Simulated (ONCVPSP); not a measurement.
Before and after: ONCV potential for Np

```json
{"Element": "Np", "Generator": "ONCVPSP 4.0.1", "Type": "optimised norm-conserving Vanderbilt (ONCV)", "Functional": "PBEsol", "Relativity": "fully relativistic", "Frozen core": "[Xe] 4f14 5d10", "Valence charge": "15", "Reference configuration": "5f4 6s2 6p6 6d1 7s1 (charge +1)", "Partial waves": "6s+7s: rc 2.65 bohr, ncon 4, nbas 8, qcut 3.5 1/bohr, 2 projectors; 6p: rc 2.70 bohr, ncon 5, nbas 8, qcut 5.2 1/bohr, 2 projectors, debl 1.1 Ha; 6d: rc 3.20 bohr, ncon 4, nbas 8, qcut 4.6 1/bohr, 1 projector; 5f: rc 1.75 bohr, ncon 3, nbas 8, qcut 9.5 1/bohr, 1 projector", "Local potential": "polynomial inside 1.30 bohr (lpopt 4, dvloc0 -1 Ha)", "Core correction": "polynomial model core, fcfact 0.6"}
```

Open shells are filled in proportion to 2j + 1.

Change: s: qcut 4.2; p: qcut 6.2; d: qcut 5.5; f: qcut 11.3.

Cutoffs: the cutoffs (Ha) at which the residual kinetic energy of the hardest occupied pseudo-wave falls to 1 and 0.1 mHa per electron; they do not see the model core or the augmentation charge, which bear on the density cutoff. Errors are all-electron minus pseudo energies relative to the spin-unpolarised reference configuration.

**Question.** What does the change do?

**Answer.** The potential gets harder (36 Ha and 40 Ha → 43 Ha and 49 Ha); both files keep a bound ghost (s); of the 4 tests that both files solve, the error grows in 0 and shrinks in 2 by more than 15 % and 0.3 meV (median size 2.0 → 1.4 meV).

```tsv
quantity	base	changed
cutoff, loose	36 Ha	43 Ha
cutoff, tight	40 Ha	49 Ha
loose cutoff by channel	s 4.7 Ha, p 9.5 Ha, d 5.5 Ha, f 36 Ha	s 6.3 Ha, p 12 Ha, d 5.6 Ha, f 43 Ha
bound ghosts	s	s
GHOST(+) flags under 300 eV	p3/2 at 61.8 eV, p1/2 at 85.6 eV	p3/2 at 66.0 eV
error for 5f4 6s2 6p6 6d1 7s2, meV [ΔE -6.87 eV]	-1.6	-1.2
error for 5f4 6s2 6p6 6d1 7s0, meV [ΔE 12.24 eV]	-2.3	-1.6
error for 5f4 6s2 6p6 6d0 7s0, meV [ΔE 30.53 eV]	-4.7	-4.4
error for 5f4 6s2 6p6 6d1.5 7s1.5, meV [ΔE -5.83 eV]	+0.2	+0.2
s: phases at 2.69 bohr within 0.05 rad from the reference energy up to (Ha; the scan ends near 5)	3.1	3.2
p3/2: phases at 2.74 bohr within 0.05 rad from the reference energy up to (Ha; the scan ends near 5)	2.2	2.4
p1/2: phases at 2.74 bohr within 0.05 rad from the reference energy up to (Ha; the scan ends near 5)	2.7	3.0
d5/2: phases at 3.24 bohr within 0.05 rad from the reference energy up to (Ha; the scan ends near 5)	0.4	0.4
d3/2: phases at 3.24 bohr within 0.05 rad from the reference energy up to (Ha; the scan ends near 5)	0.4	0.4
f7/2: phases at 1.77 bohr within 0.05 rad from the reference energy up to (Ha; the scan ends near 5)	1.6	1.9
f5/2: phases at 1.77 bohr within 0.05 rad from the reference energy up to (Ha; the scan ends near 5)	1.5	1.8
rms error of d²Exc/dni dnj with the model core, mHa	2.48	2.44
```

 A true bound ghost makes a file unfit for plane-wave use even where its test errors are small: the radial tests pick states by their node count and pass the ghost by.

The phases are scanned on a grid, which can step over a narrow ghost, so a range of agreement may be shorter than given.

Two timed runs behind this took 10 s of wall time each, on one thread (processor not recorded).
